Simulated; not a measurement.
One change: `CB(F)CCl` becomes `CB(F)[SiH2]F`.

PBE0-D4/def2-TZVP geometries, multiplicity 1. Each molecule was computed in one conformer, which needn't be the lowest.

```tsv
property	`CB(F)CCl`
HOMO–LUMO gap (B3LYP/def2-TZVPP) / eV	7.02
size of the dipole moment (B3LYP/def2-TZVPP) / D	1.97
HOMO energy (PBE/def2-TZVPP) / eV	-6.86
LUMO energy (B3LYP/def2-TZVPP) / eV	-1.03
HOMO–LUMO gap (ωB97M-V/def2-TZVPP) / eV	11.81
HOMO energy (B3LYP/def2-TZVPP) / eV	-8.05
```

Question: Give the same properties after the change, and the shifts. (Estimate.)

Answer: The calculation gave: 
```json
{"property": "HOMO–LUMO gap (B3LYP/def2-TZVPP) / eV", "`CB(F)[SiH2]F`": "6.25", "shift": "-0.77"}
{"property": "size of the dipole moment (B3LYP/def2-TZVPP) / D", "`CB(F)[SiH2]F`": "0.98", "shift": "-0.99"}
{"property": "HOMO energy (PBE/def2-TZVPP) / eV", "`CB(F)[SiH2]F`": "-6.67", "shift": "0.19"}
{"property": "LUMO energy (B3LYP/def2-TZVPP) / eV", "`CB(F)[SiH2]F`": "-1.59", "shift": "-0.56"}
{"property": "HOMO–LUMO gap (ωB97M-V/def2-TZVPP) / eV", "`CB(F)[SiH2]F`": "10.84", "shift": "-0.97"}
{"property": "HOMO energy (B3LYP/def2-TZVPP) / eV", "`CB(F)[SiH2]F`": "-7.84", "shift": "0.21"}
```

With PBE0 the HOMO rises by 0.26 eV and the LUMO falls by 0.60 eV, so the gap narrows by about 0.86 eV. PBE moves the HOMO by 0.19 eV and ωB97M-V by 0.37 eV. Dipoles are sizes alone; their direction can turn.

B3LYP here is the variant with VWN-RPA as its local correlation; programs differ in this.

Positive LUMOs are unbound, so they and the gaps depend on the basis.

Wall-clock times of runs on species here (10 atoms): PBE0-D4/def2-TZVPP single point (2 runs), 1.8 to 2.1 s each; wB97M-V/def2-TZVPP single point (2 runs), 6 to 8 s each; PBE0-D4/def2-TZVP relaxation (2 runs), 22 to 74 s each. They ran on 4 threads of Arm Neoverse V2 or Intel Xeon Platinum 8488C. The hosts were shared, and the program was a development build.
